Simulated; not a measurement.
`B[SiH]1BS1` + `C[Si](O)(F)F` → `B[Si](O)(F)F` + `C[SiH]1BS1`  (redistribution)

Program: an electronic-structure code. Geometries: PBE0-D4/def2-TZVP. ΔE: electronic, gas phase. CBS: MP2 limit from def2 TZ/QZ plus the TZ coupled-cluster correction, frozen cores. DFT in def2-TZVPP. One conformer a species, not always the lowest.

(1) Is it downhill or uphill in electronic energy at CCSD(T)/CBS, and by how much? (An estimate is asked.)

(2) What do these levels give: CAM-B3LYP, LC-ωPBE, CCSD(T)/def2-TZVPP, HF/def2-QZVPP, MP2/def2-QZVPP, MP2/CBS(def2)? (Estimate.)

Largest T1 diagnostic among the species: 0.020.

## Answers

(1) Computed: Uphill: ΔE = +0.39 eV.

(2) The program gave: CAM-B3LYP 0.36, LC-ωPBE 0.33, CCSD(T)/def2-TZVPP 0.40, HF/def2-QZVPP 0.28, MP2/def2-QZVPP 0.37, MP2/CBS(def2) 0.37 eV.

From r2SCAN to r2SCAN0 (25 % exact exchange), in def2-TZVPP and without D4, ΔE moves by −0.04 eV. Leaving LDA and LC-ωPBE aside and taking each functional with its dispersion term where it has one, the values, not all of them listed here, spread over 0.16 eV, from ωB97X-V to B97M-V. LDA lies +0.06 eV from PBE without D4. In def2-TZVPP, CCSD(T) changes the Hartree–Fock value by +0.12 eV (the triples alone add +0.03 eV) and MP2 changes it by +0.10 eV.

Wall-clock times of runs on species here (8 to 9 atoms): LC-wPBE/def2-TZVPP single point (3 runs), 2.6 to 3.3 s each on 2 threads; PBE0-D4/def2-TZVP vibrational analysis (4 runs), 72 s to 2.2 min each on 2 to 4 threads. They ran on AMD EPYC 7B13 or Arm Neoverse V2. The hosts were shared, and the program was a development build.
